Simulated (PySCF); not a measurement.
PySCF job for CClF₂, SMILES F[C](Cl)F (connectivity only; charge and spin as stated), charge +1, multiplicity 1, r2SCAN/def2-TZVPD. Coordinates come from a ωB97X-D3(BJ)/def2-TZVP optimisation. The multiplicity is an assumed one; other spin states were not compared. The isomer is the one that the SMILES or the coordinates give; other isomers of the formula were not compared.

```python
import numpy as np
from pyscf import gto, scf, dft, lo
from pyscf.data import radii
from pyscf.prop.polarizability import rks as pol

mol = gto.M(
    atom='''
    F     0.00000000    1.05919882   -1.04144006
    C     0.00000000    0.00000000   -0.37772172
    F     0.00000000   -1.05919881   -1.04144007
    Cl    0.00000000   -0.00000000    1.23601479
    ''',
    basis='def2-TZVPD',
    charge=1,
    spin=0,
    symmetry=True,
    max_memory=1600,
    verbose=4,
)
mf = dft.RKS(mol, xc='r2scan').density_fit(auxbasis='def2-universal-jkfit')
mf.grids.level = 4
mf.conv_tol = 1e-10
mf.max_cycle = 100
mf.kernel()
mf.analyze()

dm = mf.make_rdm1()
dma, dmb = (dm[0], dm[1]) if dm.ndim == 3 else (dm / 2, dm / 2)
S, Zs, sl = mol.intor('int1e_ovlp'), mol.atom_charges(), mol.aoslice_by_atom()[:, 2:]
def atom_sum(d, blocks=sl):
    return np.array([d[p0:p1].sum() for p0, p1 in blocks])
pop = {'Mulliken': (atom_sum(np.diag(dma @ S)), atom_sum(np.diag(dmb @ S)))}
for name, c in (('lowdin', lo.orth_ao(mol, 'lowdin', pre_orth_ao=None)), ('meta_lowdin', lo.orth_ao(mol, 'meta_lowdin'))):
    c = S @ c
    pop[name] = (atom_sum(np.diag(c.T @ dma @ c)), atom_sum(np.diag(c.T @ dmb @ c)))
orbo = mf.mo_coeff[:, mf.mo_occ > 0]
c = S @ lo.vec_lowdin(lo.iao.iao(mol, orbo), S)
ref = lo.iao.reference_mol(mol).aoslice_by_atom()[:, 2:]
pop['IAO'] = (atom_sum(np.diag(c.T @ dma @ c), ref), atom_sum(np.diag(c.T @ dmb @ c), ref))
for name, (a, b) in pop.items():
    print(name, 'charges', (Zs - a - b).round(4), 'spin', (a - b).round(4))
PS, RS = (dma + dmb) @ S, (dma - dmb) @ S
mayer = np.array([[(PS[a:b, c:d] * PS[c:d, a:b].T + RS[a:b, c:d] * RS[c:d, a:b].T).sum() for c, d in sl] for a, b in sl])
c = S @ lo.orth_ao(mol, 'lowdin', pre_orth_ao=None)
wa, wb = c.T @ dma @ c, c.T @ dmb @ c
wiberg = np.array([[2 * (wa[a:b, e:f]**2 + wb[a:b, e:f]**2).sum() for e, f in sl] for a, b in sl])
for i in range(mol.natm):
    for j in range(i):
        if max(mayer[i, j], wiberg[i, j]) > 0.1:
            print(f'bond order {mol.atom_symbol(j)}{j + 1}-{mol.atom_symbol(i)}{i + 1}: Mayer {mayer[i, j]:.3f}, Wiberg (Lowdin) {wiberg[i, j]:.3f}')
# multipoles about the centre of nuclear charge
Zn = np.array([gto.charge(mol.atom_pure_symbol(i)) for i in range(mol.natm)])
O = Zn @ mol.atom_coords() / Zn.sum()
R = mol.atom_coords() - O
with mol.with_common_orig(O):
    r, rr = mol.intor('int1e_r'), mol.intor('int1e_rr').reshape(3, 3, mol.nao, mol.nao)
dip = (Zs @ R - np.einsum('xij,ij->x', r, dma + dmb)) * 2.541746473
q2 = np.einsum('a,ax,ay->xy', Zs, R, R) - np.einsum('xyij,ij->xy', rr, dma + dmb)
quad = (1.5 * q2 - 0.5 * np.trace(q2) * np.eye(3)) * 1.3450342
print('dipole / D', dip.round(4), 'traceless quadrupole (Buckingham) / D A', quad.round(4))
# charges fitted to the electrostatic potential on shells of 1.4 to 2.0 van der Waals radii
rv = radii.VDW[Zn]
leb = dft.LebedevGrid.MakeAngularGrid(50)[:, :3]
pts = np.vstack([p for s in (1.4, 1.6, 1.8, 2.0) for i in range(mol.natm) for p in [mol.atom_coord(i) + s * rv[i] * leb]
                 for p in [p[(np.linalg.norm(p[:, None] - mol.atom_coords(), axis=2) >= s * rv - 1e-6).all(1)]]])
A = 1 / np.linalg.norm(pts[:, None] - mol.atom_coords(), axis=2)
V = A @ Zs - np.hstack([np.einsum('gij,ij->g', mol.intor('int1e_grids', grids=p), dma + dmb) for p in np.array_split(pts, 40)])
n = mol.natm
esp = np.linalg.solve(np.block([[A.T @ A, np.ones((n, 1))], [np.ones((1, n)), np.zeros((1, 1))]]), np.r_[A.T @ V, mol.charge])[:n]
print('ESP charges', esp.round(4))
p = pol.Polarizability(mf)
p.max_cycle_cphf = 60
try:
    alpha = p.polarizability()
except RuntimeError as err:
    print('polarisability failed:', err)
```

It prints:

```
PySCF version 2.14.0

[INPUT] verbose = 4
[INPUT] num. atoms = 4
[INPUT] num. electrons = 40
[INPUT] charge = 1
[INPUT] spin (= nelec alpha-beta = 2S) = 0
[INPUT] symmetry True subgroup None
[INPUT] Mole.unit = angstrom
[INPUT] Symbol           X                Y                Z      unit          X                Y                Z       unit  Magmom
[INPUT]  1 F      0.000000000000   1.059198820000  -1.041440060000 AA    0.000000000000   2.001595681262  -1.968036488551 Bohr   0.0
[INPUT]  2 C      0.000000000000   0.000000000000  -0.377721720000 AA    0.000000000000   0.000000000000  -0.713790602100 Bohr   0.0
[INPUT]  3 F      0.000000000000  -1.059198810000  -1.041440070000 AA    0.000000000000  -2.001595662365  -1.968036507448 Bohr   0.0
[INPUT]  4 Cl     0.000000000000   0.000000000000   1.236014790000 AA    0.000000000000   0.000000000000   2.335729439012 Bohr   0.0

nuclear repulsion = 163.873000140621
point group symmetry = C2v
symmetry origin: [ 0.00000000e+00  4.14817925e-09 -2.76545295e-09]
symmetry axis x: [1. 0. 0.]
symmetry axis y: [ 0.00000000e+00  1.00000000e+00 -6.11059853e-11]
symmetry axis z: [0.00000000e+00 6.11059853e-11 1.00000000e+00]
num. orbitals of irrep A1 = 64
num. orbitals of irrep A2 = 21
num. orbitals of irrep B1 = 32
num. orbitals of irrep B2 = 46
number of shells = 57
number of NR pGTOs = 234
number of NR cGTOs = 163
basis = def2-TZVPD
ecp = {}


[settings echo left out]
init E= -698.744112722336
HOMO (B2) = -0.356013211326214  LUMO (B1) = -0.0956711993571222  gap/eV = 7.08427
cycle= 1 E= -697.486957433169  delta_E= 1.26  |g|= 0.761  |ddm|= 1.68
HOMO (B2) = -0.634631229611536  LUMO (B1) = -0.50111074142206  gap/eV = 3.63328
cycle= 2 E= -697.181660518794  delta_E= 0.305  |g|= 1.55  |ddm|= 1.18
HOMO (B2) = -0.628325151260622  LUMO (B1) = -0.421418014952639  gap/eV = 5.63023
cycle= 3 E= -697.60114467868  delta_E= -0.419  |g|= 0.0921  |ddm|= 0.744
HOMO (B2) = -0.604793880269714  LUMO (B1) = -0.409051910327308  gap/eV = 5.32641
[...]
MO #81 (A1 #35), energy= 1.1267341538657 occ= 0
MO #82 (A1 #36), energy= 1.17891528358954 occ= 0
MO #83 (B2 #23), energy= 1.24819074180257 occ= 0
MO #84 (B1 #16), energy= 1.34522590150575 occ= 0
MO #85 (A1 #37), energy= 1.56138549387185 occ= 0
MO #86 (B1 #17), energy= 1.62278569676186 occ= 0
MO #87 (A2 #10), energy= 1.62372210670085 occ= 0
MO #88 (A1 #38), energy= 1.63965051601463 occ= 0
MO #89 (A1 #39), energy= 1.66341673020738 occ= 0
MO #90 (B2 #24), energy= 1.67051661938516 occ= 0
MO #91 (A2 #11), energy= 1.68981397855625 occ= 0
MO #92 (A1 #40), energy= 1.77582892880321 occ= 0
MO #93 (B1 #18), energy= 1.78191952519554 occ= 0
MO #94 (B2 #25), energy= 1.79361009025895 occ= 0
MO #95 (B2 #26), energy= 1.82197043854099 occ= 0
MO #96 (B1 #19), energy= 1.83147099385171 occ= 0
MO #97 (B2 #27), energy= 1.87765347583684 occ= 0
MO #98 (A2 #12), energy= 1.90759453490863 occ= 0
MO #99 (B1 #20), energy= 1.99132769658475 occ= 0
MO #100 (A1 #41), energy= 2.07421243956259 occ= 0
MO #101 (B1 #21), energy= 2.16462772189255 occ= 0
MO #102 (A1 #42), energy= 2.1788703755029 occ= 0
MO #103 (B2 #28), energy= 2.19287316448684 occ= 0
MO #104 (A1 #43), energy= 2.21690830510221 occ= 0
MO #105 (A2 #13), energy= 2.26187697731012 occ= 0
MO #106 (B2 #29), energy= 2.28167435480939 occ= 0
MO #107 (B1 #22), energy= 2.32756909750583 occ= 0
MO #108 (B2 #30), energy= 2.4131288425835 occ= 0
MO #109 (A1 #44), energy= 2.49552340094531 occ= 0
MO #110 (A1 #45), energy= 2.67706028932169 occ= 0
MO #111 (A1 #46), energy= 2.78161211068063 occ= 0
MO #112 (B2 #31), energy= 2.82471111482338 occ= 0
MO #113 (B1 #23), energy= 2.82761523277321 occ= 0
MO #114 (A2 #14), energy= 2.86974987855936 occ= 0
MO #115 (A1 #47), energy= 2.91032149528884 occ= 0
MO #116 (B1 #24), energy= 2.98838974839556 occ= 0
MO #117 (A2 #15), energy= 3.05390057917339 occ= 0
MO #118 (B2 #32), energy= 3.1211197956642 occ= 0
MO #119 (B2 #33), energy= 3.17651976777448 occ= 0
MO #120 (A1 #48), energy= 3.26469464844767 occ= 0
MO #121 (B2 #34), energy= 3.29156238373915 occ= 0
MO #122 (B1 #25), energy= 3.33446209307279 occ= 0
MO #123 (B1 #26), energy= 3.52450326505424 occ= 0
MO #124 (A1 #49), energy= 3.53788480196956 occ= 0
MO #125 (A2 #16), energy= 3.65720568246242 occ= 0
MO #126 (A1 #50), energy= 3.66847197340223 occ= 0
MO #127 (B2 #35), energy= 3.84017456842501 occ= 0
MO #128 (A1 #51), energy= 3.85679995445614 occ= 0
MO #129 (B2 #36), energy= 4.04612106289398 occ= 0
MO #130 (A1 #52), energy= 4.08181912039818 occ= 0
MO #131 (A1 #53), energy= 4.99455950529557 occ= 0
MO #132 (B2 #37), energy= 5.24815355727745 occ= 0
MO #133 (A2 #17), energy= 6.60394892952996 occ= 0
MO #134 (B2 #38), energy= 6.61735754471283 occ= 0
MO #135 (B1 #27), energy= 6.61943030714358 occ= 0
MO #136 (A1 #54), energy= 6.62380997810479 occ= 0
MO #137 (A2 #18), energy= 6.65421836911164 occ= 0
MO #138 (B2 #39), energy= 6.77774298551819 occ= 0
MO #139 (A1 #55), energy= 6.83158662930468 occ= 0
MO #140 (B1 #28), energy= 6.8959289326079 occ= 0
MO #141 (A1 #56), energy= 7.00485866050226 occ= 0
MO #142 (B1 #29), energy= 7.14545914761728 occ= 0
MO #143 (B2 #40), energy= 7.2399002819725 occ= 0
MO #144 (A2 #19), energy= 7.25657372359346 occ= 0
MO #145 (A1 #57), energy= 7.43201821964185 occ= 0
MO #146 (B2 #41), energy= 7.72731179134886 occ= 0
MO #147 (A2 #20), energy= 8.19600410757599 occ= 0
MO #148 (B2 #42), energy= 8.27550312959657 occ= 0
MO #149 (A1 #58), energy= 8.28749551406542 occ= 0
MO #150 (B1 #30), energy= 8.29012979910478 occ= 0
MO #151 (B1 #31), energy= 8.59377373949838 occ= 0
MO #152 (A2 #21), energy= 8.61462906077924 occ= 0
MO #153 (B2 #43), energy= 8.7186700105861 occ= 0
MO #154 (A1 #59), energy= 8.87829518123562 occ= 0
MO #155 (A1 #60), energy= 9.04574749385039 occ= 0
MO #156 (B2 #44), energy= 9.04683566962145 occ= 0
MO #157 (B1 #32), energy= 10.6130285689009 occ= 0
MO #158 (B2 #45), energy= 10.7287443715857 occ= 0
MO #159 (A1 #61), energy= 11.1299368483339 occ= 0
MO #160 (A1 #62), energy= 22.6294354689981 occ= 0
MO #161 (A1 #63), energy= 26.1938936757096 occ= 0
MO #162 (A1 #64), energy= 57.0414631006868 occ= 0
MO #163 (B2 #46), energy= 57.0808578397831 occ= 0
 ** Mulliken pop on meta-lowdin orthogonal AOs  **
 ** Mulliken pop  **
pop of  0 F 1s            1.99996
pop of  0 F 2s            1.80370
pop of  0 F 3s            0.00443
pop of  0 F 4s            0.00065
pop of  0 F 5s            0.00082
pop of  0 F 6s            0.00083
pop of  0 F 2px           1.76577
pop of  0 F 2py           1.63684
pop of  0 F 2pz           1.79277
pop of  0 F 3px           0.00533
pop of  0 F 3py           0.00411
pop of  0 F 3pz           0.00567
pop of  0 F 4px           0.00079
pop of  0 F 4py           0.00076
pop of  0 F 4pz           0.00064
pop of  0 F 5px           0.00009
pop of  0 F 5py           0.00057
pop of  0 F 5pz           0.00059
pop of  0 F 3dxy          0.00230
pop of  0 F 3dyz          0.00575
pop of  0 F 3dz^2         0.00205
pop of  0 F 3dxz          0.00100
pop of  0 F 3dx2-y2       0.00393
pop of  0 F 4dxy          0.00033
pop of  0 F 4dyz          0.00163
pop of  0 F 4dz^2         0.00070
pop of  0 F 4dxz          0.00021
pop of  0 F 4dx2-y2       0.00125
pop of  0 F 5dxy          0.00013
pop of  0 F 5dyz          0.00046
pop of  0 F 5dz^2         0.00032
pop of  0 F 5dxz          0.00006
pop of  0 F 5dx2-y2       0.00038
pop of  0 F 4f-3          0.00010
pop of  0 F 4f-2          0.00008
pop of  0 F 4f-1          0.00012
pop of  0 F 4f+0          0.00009
pop of  0 F 4f+1          0.00000
pop of  0 F 4f+2          0.00022
pop of  0 F 4f+3          0.00006
pop of  1 C 1s            1.99993
pop of  1 C 2s            0.86062
pop of  1 C 3s            0.01306
pop of  1 C 4s            0.00206
pop of  1 C 5s            0.00075
pop of  1 C 6s            0.00039
pop of  1 C 2px           0.73586
pop of  1 C 2py           0.71981
pop of  1 C 2pz           0.87673
pop of  1 C 3px           0.00849
pop of  1 C 3py           0.01202
pop of  1 C 3pz           0.01140
pop of  1 C 4px           0.00169
pop of  1 C 4py           0.00453
pop of  1 C 4pz           0.00224
pop of  1 C 3dxy          0.00471
pop of  1 C 3dyz          0.00484
pop of  1 C 3dz^2         0.00780
pop of  1 C 3dxz          0.00554
pop of  1 C 3dx2-y2       0.00246
pop of  1 C 4dxy          0.00092
pop of  1 C 4dyz          0.00117
pop of  1 C 4dz^2         0.00187
pop of  1 C 4dxz          0.00086
pop of  1 C 4dx2-y2       0.00042
pop of  1 C 5dxy          0.00101
pop of  1 C 5dyz          0.00212
pop of  1 C 5dz^2         0.00079
pop of  1 C 5dxz          0.00239
pop of  1 C 5dx2-y2       0.00055
pop of  1 C 4f-3          0.00076
pop of  1 C 4f-2          0.00018
pop of  1 C 4f-1          0.00098
pop of  1 C 4f+0          0.00255
pop of  1 C 4f+1          0.00083
pop of  1 C 4f+2          0.00105
pop of  1 C 4f+3          0.00067
pop of  2 F 1s            1.99996
pop of  2 F 2s            1.80370
pop of  2 F 3s            0.00443
pop of  2 F 4s            0.00065
pop of  2 F 5s            0.00082
pop of  2 F 6s            0.00083
pop of  2 F 2px           1.76577
pop of  2 F 2py           1.63684
pop of  2 F 2pz           1.79277
pop of  2 F 3px           0.00533
pop of  2 F 3py           0.00411
pop of  2 F 3pz           0.00567
pop of  2 F 4px           0.00079
pop of  2 F 4py           0.00076
pop of  2 F 4pz           0.00064
pop of  2 F 5px           0.00009
pop of  2 F 5py           0.00057
pop of  2 F 5pz           0.00059
pop of  2 F 3dxy          0.00230
pop of  2 F 3dyz          0.00575
pop of  2 F 3dz^2         0.00205
pop of  2 F 3dxz          0.00100
pop of  2 F 3dx2-y2       0.00393
pop of  2 F 4dxy          0.00033
pop of  2 F 4dyz          0.00163
pop of  2 F 4dz^2         0.00070
pop of  2 F 4dxz          0.00021
pop of  2 F 4dx2-y2       0.00125
pop of  2 F 5dxy          0.00013
pop of  2 F 5dyz          0.00046
pop of  2 F 5dz^2         0.00032
pop of  2 F 5dxz          0.00006
pop of  2 F 5dx2-y2       0.00038
pop of  2 F 4f-3          0.00010
pop of  2 F 4f-2          0.00008
pop of  2 F 4f-1          0.00012
pop of  2 F 4f+0          0.00009
pop of  2 F 4f+1          0.00000
pop of  2 F 4f+2          0.00022
pop of  2 F 4f+3          0.00006
pop of  3 Cl 1s           1.99999
pop of  3 Cl 2s           1.99977
pop of  3 Cl 3s           1.83581
pop of  3 Cl 4s           0.00460
pop of  3 Cl 5s           0.00109
pop of  3 Cl 6s           0.00060
pop of  3 Cl 2px          1.99994
pop of  3 Cl 2py          1.99995
pop of  3 Cl 2pz          1.99991
pop of  3 Cl 3px          1.66535
pop of  3 Cl 3py          1.90565
pop of  3 Cl 3pz          1.13404
pop of  3 Cl 4px          0.00829
pop of  3 Cl 4py          0.00747
pop of  3 Cl 4pz          0.01296
pop of  3 Cl 5px          0.00034
pop of  3 Cl 5py          0.00042
pop of  3 Cl 5pz          0.00130
pop of  3 Cl 6px          0.00001
pop of  3 Cl 6py          0.00021
pop of  3 Cl 6pz          0.00013
pop of  3 Cl 7px          0.00001
pop of  3 Cl 7py          0.00009
pop of  3 Cl 7pz          0.00006
pop of  3 Cl 3dxy         0.00016
pop of  3 Cl 3dyz         0.00592
pop of  3 Cl 3dz^2        0.01503
pop of  3 Cl 3dxz         0.00833
pop of  3 Cl 3dx2-y2      0.00016
pop of  3 Cl 4dxy         0.00002
pop of  3 Cl 4dyz         0.00199
pop of  3 Cl 4dz^2        0.00016
pop of  3 Cl 4dxz         0.00104
pop of  3 Cl 4dx2-y2      0.00001
pop of  3 Cl 5dxy         0.00000
pop of  3 Cl 5dyz         0.00051
pop of  3 Cl 5dz^2        0.00111
pop of  3 Cl 5dxz         0.00048
pop of  3 Cl 5dx2-y2      0.00003
pop of  3 Cl 4f-3         0.00000
pop of  3 Cl 4f-2         0.00003
pop of  3 Cl 4f-1         0.00045
pop of  3 Cl 4f+0         0.00097
pop of  3 Cl 4f+1         0.00051
pop of  3 Cl 4f+2         0.00004
pop of  3 Cl 4f+3         0.00000
 [note: PySCF takes these on meta-Lowdin orbitals]
 ** Mulliken atomic charges  **
charge of    0F =     -0.04550
charge of    1C =      0.70594
charge of    2F =     -0.04550
charge of    3Cl =      0.38506

WARN: System has nonzero charge 1; the dipole moment is origin-dependent.
Location of origin: [0. 0. 0.]

Dipole moment(X, Y, Z, Debye):  0.00000,  0.00000,  0.71263
Mulliken charges [0.0092 0.8677 0.0092 0.1138] spin [0. 0. 0. 0.]
lowdin charges [ 0.3075 -0.7536  0.3075  1.1385] spin [0. 0. 0. 0.]
meta_lowdin charges [-0.0455  0.7059 -0.0455  0.3851] spin [0. 0. 0. 0.]
IAO charges [-0.0659  0.7287 -0.0659  0.4032] spin [0. 0. 0. 0.]
bond order F1-C2: Mayer 1.274, Wiberg (Lowdin) 2.266
bond order F1-F3: Mayer 0.027, Wiberg (Lowdin) 0.414
bond order C2-F3: Mayer 1.274, Wiberg (Lowdin) 2.266
bond order F1-Cl4: Mayer 0.049, Wiberg (Lowdin) 0.411
bond order C2-Cl4: Mayer 1.251, Wiberg (Lowdin) 2.360
bond order F3-Cl4: Mayer 0.049, Wiberg (Lowdin) 0.411
dipole / D [ 0.     -0.      0.7126] traceless quadrupole (Buckingham) / D A [[-2.9539  0.      0.    ]
 [ 0.     -2.9009 -0.    ]
 [ 0.     -0.      5.8548]]
ESP charges [0.1274 0.326  0.1274 0.4191]
Isotropic polarizability 24.4480049586
Polarizability anisotropy 13.2134080845
```

The calculation finished and met its thresholds.
